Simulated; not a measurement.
Reactions of `CC(C)[O][In]([Cl])[Cl]`.

Gas-phase electronic energies from the program, PBE0-D4/def2-TZVP geometries. CCSD(T)/CBS adds triple-zeta CCSD(T) − MP2 to the extrapolated MP2 energy (def2 sets, frozen cores). This one scheme is used for every species, atoms too. DFT in def2-TZVPP. B3LYP here is the variant with VWN-RPA as its local correlation; programs differ in this. Open shells (•) are unrestricted, without spin–orbit coupling. Spin–orbit coupling would lower the free atoms: a little for C, Cl, O; strongly for In. Elements past krypton have def2 core potentials. For Cd, In, Zr outer-core shells are correlated without core-valence functions, so the limit isn't a true one: a few kJ/mol of doubt a bond, and 10 to 20 or more in all where bonds break to atoms. One conformer a species, not always the lowest.

```tsv
reaction	PBE-D4 (eV)	B3LYP-D4 (eV)	B2PLYP (eV)	PBE0-D4 (eV)	CCSD(T)/CBS(def2) (eV)
`CC(C)[O][In]([Cl])[Cl]` + `CC(C)[O][Cd][OH]` → `[OH][In]([Cl])[Cl]` + `CC(C)[O][Cd][O]C(C)C`	-0.06	-0.05	-0.04	-0.06	0.01
`CC(C)[O][In]([Cl])[Cl]` → `C[CH]C`• + `[O][In]([Cl])[Cl]`•	4.27	4.07	4.15	4.16	4.50
`CC(C)[O][In]([Cl])[Cl]` + `C=C[SiH3]` → `[SiH3][In]([Cl])[Cl]` + `C=COC(C)C`	-0.02	0.08	0.14	-0.03	0.26
`CC(C)[O][In]([Cl])[Cl]` + `SB(S)Cl` → `[SH][In]([Cl])[Cl]` + `CC(C)OB(S)Cl`	-1.24	-1.37	-1.38	-1.36	-1.30
`CC(C)[O][In]([Cl])[Cl]` + `O[SiH](F)F` → `CC(C)O[SiH](F)F` + `[OH][In]([Cl])[Cl]`	0.06	0.02	0.02	0.04	0.08
`CC(C)[O][In]([Cl])[Cl]` + `C[O][Zr]([NH2])([Cl])[O]C` → `C[O][Zr]([Cl])([NH]C(C)C)[O]C` + `[OH][In]([Cl])[Cl]`	-0.11	-0.09	-0.09	-0.13	-0.13
`CC(C)[O][In]([Cl])[Cl]` → `[Cl][InH][Cl]` + `CC(C)=O`	0.81	0.75	0.72	0.86	0.99
`CC(C)[O][In]([Cl])[Cl]` → `[OH][In]([Cl])[Cl]` + `C=CC`	0.79	0.69	0.60	0.86	0.75
`CC(C)[O][In]([Cl])[Cl]` + `[SiH3]C1BO1` → `[Cl][In]([Cl])[CH]1BO1` + `CC(C)O[SiH3]`	-0.49	-0.60	-0.61	-0.57	-0.53
`CC(C)[O][In]([Cl])[Cl]` → 3 C• + 2 Cl• + 7 H• + In• + O•	53.88	52.47	52.07	53.04	53.07
```

Largest T1 diagnostic: 0.016, for `CC(C)[O][Cd][OH]`.

Wall-clock times of runs on species here (4 to 24 atoms): PBE-D4/def2-TZVPP single point (22 runs), 1.1 to 20 s each on 2 to 4 threads, plus one NVIDIA H100 GPU for 8 of the runs; PBE0-D4/def2-TZVP vibrational analysis (17 runs), 38 s to 4.4 min each on 2 to 4 threads, plus one NVIDIA H100 GPU for 3 of the runs. They ran on various AMD EPYC, Arm Neoverse and Intel Xeon processors (where recorded). Some hosts and some GPUs were shared, and the program was a development build.
